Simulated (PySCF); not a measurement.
A geometry optimisation, step by step.

Compound: C2H10N2Si.
Atom-mapped SMILES: `[CH3:1][CH2:2][NH:3][SiH2:4][NH2:5]` (hydrogens: H6, H7, H8 on C1; H9, H10 on C2; H11 on N3; H12, H13 on Si4; H14, H15 on N5)

Method: PBE0-D3(BJ)/def2-SVP geometry optimisation, gas phase in PySCF 2.14.0; density fitting, grid level 1; the optimiser is geomeTRIC in internal coordinates, started from a GFN2-xTB structure with every atom displaced at random (about 0.01 Å). 5 of its 9 geometries are shown. The frame can shift and turn from step to step; on so coarse a grid that alone can change the energy by a few meV, and forces under 0.02 eV/Å are noise.

Step 0: E = -13080.2652 eV, largest atomic force 2.241 eV/Å
```
atom  x, y, z in Å  |  force x, y, z in eV/Å
C1     -2.104   -0.483   -0.498   -1.079   1.964  -0.050
C2     -1.255    0.670    0.033    0.026  -0.521   0.400
N3      0.084    0.638   -0.464    0.948  -0.377   1.136
Si4     1.353   -0.365    0.217   -1.419   0.814  -0.406
N5      2.708    0.024   -0.730   -0.005   0.129  -0.341
H6     -3.134   -0.381   -0.099    0.169  -0.292  -0.127
H7     -1.689   -1.420   -0.223    0.491  -1.317   0.324
H8     -2.168   -0.403   -1.593    0.001  -0.191  -0.083
H9     -1.209    0.616    1.144   -0.119   0.106  -0.249
H10    -1.704    1.636   -0.222   -0.329   0.232   0.033
H11     0.128    0.767   -1.448    0.121   0.075  -1.130
H12     1.346   -0.024    1.658    0.048  -0.051   0.415
H13     1.165   -1.815    0.059    0.035  -0.616   0.134
H14     3.539   -0.475   -0.514    0.992  -0.600   0.003
H15     2.925    0.998   -0.832    0.122   0.644  -0.058
```

Step 2: E = -13080.4583 eV, largest atomic force 0.132 eV/Å
```
atom  x, y, z in Å  |  force x, y, z in eV/Å
C1     -2.203   -0.471   -0.457    0.045  -0.057   0.019
C2     -1.263    0.649   -0.029    0.024   0.046   0.064
N3      0.083    0.534   -0.542   -0.010  -0.030  -0.119
Si4     1.383   -0.336    0.193   -0.048  -0.036   0.063
N5      2.806    0.134   -0.675    0.016   0.083   0.102
H6     -3.205   -0.347   -0.018   -0.007   0.013  -0.013
H7     -1.812   -1.455   -0.146   -0.018   0.048   0.001
H8     -2.315   -0.495   -1.554   -0.006   0.006   0.002
H9     -1.207    0.681    1.073    0.002  -0.013   0.001
H10    -1.694    1.622   -0.328    0.004  -0.011   0.002
H11     0.133    0.603   -1.555   -0.001  -0.012  -0.007
H12     1.305   -0.005    1.657   -0.036   0.023  -0.004
H13     1.353   -1.837    0.116    0.059   0.007  -0.034
H14     3.654   -0.407   -0.542   -0.032  -0.044  -0.068
H15     3.027    1.126   -0.698    0.008  -0.022  -0.008
```

Step 4: E = -13080.4755 eV, largest atomic force 0.337 eV/Å
```
atom  x, y, z in Å  |  force x, y, z in eV/Å
C1     -2.229   -0.456   -0.418   -0.174   0.270  -0.101
C2     -1.247    0.653   -0.060    0.070  -0.057   0.033
N3      0.087    0.471   -0.585   -0.072  -0.075  -0.009
Si4     1.386   -0.379    0.167    0.098   0.091  -0.040
N5      2.823    0.197   -0.605   -0.080  -0.017   0.106
H6     -3.225   -0.259    0.014    0.049  -0.021  -0.018
H7     -1.881   -1.424   -0.046    0.084  -0.213   0.083
H8     -2.354   -0.540   -1.511    0.031  -0.002   0.037
H9     -1.172    0.731    1.038    0.006   0.002   0.019
H10    -1.647    1.625   -0.397   -0.035   0.031  -0.018
H11     0.139    0.526   -1.596   -0.030   0.027  -0.118
H12     1.184   -0.102    1.629    0.020  -0.045   0.034
H13     1.480   -1.870    0.002   -0.032   0.000   0.023
H14     3.665   -0.363   -0.570    0.038  -0.037  -0.027
H15     3.039    1.186   -0.566    0.028   0.045  -0.006
```

Step 6: E = -13080.4843 eV, largest atomic force 0.059 eV/Å
```
atom  x, y, z in Å  |  force x, y, z in eV/Å
C1     -2.250   -0.447   -0.383    0.015  -0.030   0.011
C2     -1.238    0.650   -0.082    0.003   0.021   0.009
N3      0.077    0.429   -0.640    0.001  -0.055  -0.022
Si4     1.390   -0.388    0.130   -0.004   0.031  -0.024
N5      2.850    0.242   -0.540    0.013   0.005   0.032
H6     -3.235   -0.215    0.053   -0.005   0.001   0.006
H7     -1.913   -1.415    0.022   -0.012   0.029  -0.016
H8     -2.387   -0.570   -1.470    0.003  -0.008  -0.007
H9     -1.131    0.759    1.011   -0.002  -0.002  -0.004
H10    -1.635    1.619   -0.439    0.006   0.000   0.008
H11     0.107    0.483   -1.654   -0.001   0.010   0.024
H12     1.122   -0.176    1.593    0.008   0.006  -0.002
H13     1.528   -1.869   -0.081   -0.010  -0.002  -0.004
H14     3.683   -0.333   -0.572   -0.010   0.003  -0.001
H15     3.079    1.226   -0.451   -0.003  -0.008  -0.011
```

Step 8: E = -13080.4848 eV, largest atomic force under 0.02 eV/Å
```
atom  x, y, z in Å  |  force x, y, z in eV/Å
C1     -2.258   -0.445   -0.380    0.004  -0.005  -0.001
C2     -1.236    0.644   -0.084   -0.002   0.009  -0.003
N3      0.073    0.411   -0.650   -0.009  -0.012  -0.002
Si4     1.394   -0.387    0.124   -0.001  -0.001   0.011
N5      2.857    0.254   -0.527    0.007  -0.002  -0.001
H6     -3.240   -0.205    0.059   -0.001   0.001  -0.002
H7     -1.929   -1.414    0.027    0.000   0.002   0.001
H8     -2.397   -0.572   -1.466   -0.003   0.002   0.000
H9     -1.122    0.752    1.008    0.001  -0.004   0.001
H10    -1.626    1.617   -0.439    0.001   0.001   0.003
H11     0.098    0.467   -1.663    0.005   0.004   0.001
H12     1.118   -0.176    1.586   -0.001   0.002  -0.001
H13     1.543   -1.866   -0.088    0.003   0.001  -0.002
H14     3.689   -0.321   -0.570    0.000   0.001  -0.001
H15     3.084    1.238   -0.441   -0.004   0.001  -0.004
```

Problem. Summarise the path.

Solution. The energy falls by 0.2196 eV from step 0 to step 8; nine tenths of that is first reached at step 3. It falls at every step. The largest force goes from 2.241 to under 0.02 eV/Å. Among the bonds C1–H7 changes most, from 1.061 to 1.101 Å; the atoms move by 0.291 Å rms after alignment.

Problem. Follow the three bonds and two angles with the largest change from start to end.

Solution. 
| step | E above end (eV) | largest force (eV/Å) | C1–H7 (Å) | Si4–H13 (Å) | N3–Si4 (Å) | N3–Si4–N5 (°) | Si4–N5–H14 (°) |
| --- | --- | --- | --- | --- | --- | --- | --- |
| 0 | 0.2196 | 2.241 | 1.061 | 1.471 | 1.756 | 103.2 | 115.5 |
| 1 | 0.0392 | 0.457 | 1.111 | 1.503 | 1.735 | 105.9 | 118.2 |
| 2 | 0.0265 | 0.132 | 1.103 | 1.504 | 1.728 | 105.6 | 118.4 |
| 3 | 0.0178 | 0.334 | 1.094 | 1.503 | 1.723 | 105.1 | 118.9 |
| 4 | 0.0093 | 0.337 | 1.094 | 1.503 | 1.725 | 105.5 | 119.5 |
| 5 | 0.0030 | 0.110 | 1.100 | 1.502 | 1.728 | 106.3 | 119.9 |
| 6 | 0.0005 | 0.059 | 1.102 | 1.502 | 1.728 | 107.3 | 120.0 |
| 7 | 0.0002 | 0.035 | 1.102 | 1.502 | 1.727 | 107.7 | 120.1 |
| 8 | 0.0000 | under 0.02 | 1.101 | 1.502 | 1.726 | 108.0 | 120.1 |

The cost below is that of the whole optimisation. The run took 52 s of wall time on one thread, Arm Neoverse V1 (aarch64), on a shared host, and the process peaked at 0.52 GiB of memory.
